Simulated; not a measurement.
Values are calculated unless marked as measured or tabulated.
Species: Pa III. Configuration: [Hg] 5f2 6p5 6d1 6f1 (not the ground configuration). Code: a radial shooting solver on a logarithmic mesh with Libxc functionals. Model: Dirac Kohn-Sham, PBEsol, spin-unpolarised, spherical densities, finite nucleus; open shells are shared between the two j in proportion to 2j + 1; Fermi nuclear charge, rms radius 5.6995 fm.

Unscreened Slater integrals over Kohn-Sham orbitals (hartree). Large and small components are both included.

\begin{tabular}{lr}
integral & value \\ \hline
F0(6f7/2,6f7/2) & 0.15177 \\
F2(6f7/2,6f7/2) & 0.083341 \\
F4(6f7/2,6f7/2) & 0.056193 \\
F6(6f7/2,6f7/2) & 0.041809 \\
F0(6f7/2,6f5/2) & 0.15238 \\
F2(6f7/2,6f5/2) & 0.083616 \\
F4(6f7/2,6f5/2) & 0.056334 \\
G2(6f7/2,6f5/2) & 0.083600 \\
G4(6f7/2,6f5/2) & 0.056328 \\
G6(6f7/2,6f5/2) & 0.041892 \\
F0(6f7/2,6d5/2) & 0.18678 \\
F2(6f7/2,6d5/2) & 0.055737 \\
F4(6f7/2,6d5/2) & 0.027128 \\
G1(6f7/2,6d5/2) & 0.029727 \\
G3(6f7/2,6d5/2) & 0.019771 \\
G5(6f7/2,6d5/2) & 0.014530 \\
F0(6f7/2,6d3/2) & 0.18739 \\
F2(6f7/2,6d3/2) & 0.053468 \\
G3(6f7/2,6d3/2) & 0.017490 \\
G5(6f7/2,6d3/2) & 0.012946 \\
F0(6f5/2,6f5/2) & 0.15300 \\
F2(6f5/2,6f5/2) & 0.083916 \\
F4(6f5/2,6f5/2) & 0.056497 \\
F0(6f5/2,6d5/2) & 0.18825 \\
F2(6f5/2,6d5/2) & 0.057061 \\
F4(6f5/2,6d5/2) & 0.028082 \\
G1(6f5/2,6d5/2) & 0.032032 \\
G3(6f5/2,6d5/2) & 0.021057 \\
G5(6f5/2,6d5/2) & 0.015401 \\
F0(6f5/2,6d3/2) & 0.18886 \\
F2(6f5/2,6d3/2) & 0.054750 \\
G1(6f5/2,6d3/2) & 0.027957 \\
G3(6f5/2,6d3/2) & 0.018683 \\
F0(6d5/2,6d5/2) & 0.34326 \\
F2(6d5/2,6d5/2) & 0.18528 \\
F4(6d5/2,6d5/2) & 0.12494 \\
F0(6d5/2,6d3/2) & 0.34899 \\
F2(6d5/2,6d3/2) & 0.18816 \\
G2(6d5/2,6d3/2) & 0.18780 \\
G4(6d5/2,6d3/2) & 0.12668 \\
F0(6d3/2,6d3/2) & 0.35510 \\
F2(6d3/2,6d3/2) & 0.19169 \\
\end{tabular}

The calculation behind this took 0.25 s of wall time on one thread (processor not recorded).
